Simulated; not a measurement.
System: C₃H₆Cl₂Si (charge 0, singlet). SMILES: [SiH3]CC=C(Cl)Cl

Atoms: Si1, C2, C3, C4, Cl5, Cl6, H7, H8, H9, H10, H11, H12. Bonds: Si1-C2, Si1-H7, Si1-H8, Si1-H9, C2-C3, C2-H10, C2-H11, C3-C4, C3-H12, C4-Cl5, C4-Cl6.

Optimised bond lengths (Å) and angles (degrees) at several levels: HF/def2-TZVP with the program; SVWN5/def2-TZVP with the program; PBE/def2-TZVP with the program; r2SCAN/def2-TZVP with the program; B3LYP-D3(BJ)/def2-TZVP with the program; PBE0/def2-TZVP with the program; wB97X-V/def2-TZVP with the program.

| coordinate | HF/def2-TZVP | SVWN5/def2-TZVP | PBE/def2-TZVP | r2SCAN/def2-TZVP | B3LYP-D3(BJ)/def2-TZVP | PBE0/def2-TZVP | wB97X-V/def2-TZVP |
|---|---|---|---|---|---|---|---|
| Si1-C2 | 1.897 | 1.880 | 1.906 | 1.894 | 1.897 | 1.893 | ? |
| Si1-H7 | 1.477 | 1.496 | 1.496 | 1.485 | 1.482 | 1.487 | 1.485 |
| Si1-H8 | 1.475 | 1.494 | 1.494 | 1.483 | 1.479 | 1.485 | 1.483 |
| Si1-H9 | 1.477 | 1.497 | 1.497 | 1.486 | 1.483 | 1.488 | ? |
| C2-C3 | 1.496 | 1.471 | 1.490 | 1.487 | 1.490 | 1.484 | ? |
| C2-H10 | 1.087 | 1.103 | 1.102 | 1.095 | 1.093 | 1.095 | 1.095 |
| C2-H11 | 1.082 | 1.104 | 1.100 | 1.093 | 1.091 | 1.092 | ? |
| C3-C4 | 1.312 | 1.332 | 1.341 | 1.333 | 1.329 | 1.329 | ? |
| C2-Si1-H7 | 109.8 | 109.3 | 109.6 | 109.4 | 109.5 | 109.6 | 109.5 |
| C2-Si1-H8 | 110.4 | 108.9 | 110.0 | 109.7 | 109.7 | 110.0 | 109.7 |

Question: Some entries are withheld; supply them.

Answer: 
- Si1-C2, wB97X-V/def2-TZVP: 1.892
- Si1-H9, wB97X-V/def2-TZVP: 1.485
- C2-C3, wB97X-V/def2-TZVP: 1.495
- C2-H11, wB97X-V/def2-TZVP: 1.094
- C3-C4, wB97X-V/def2-TZVP: 1.327
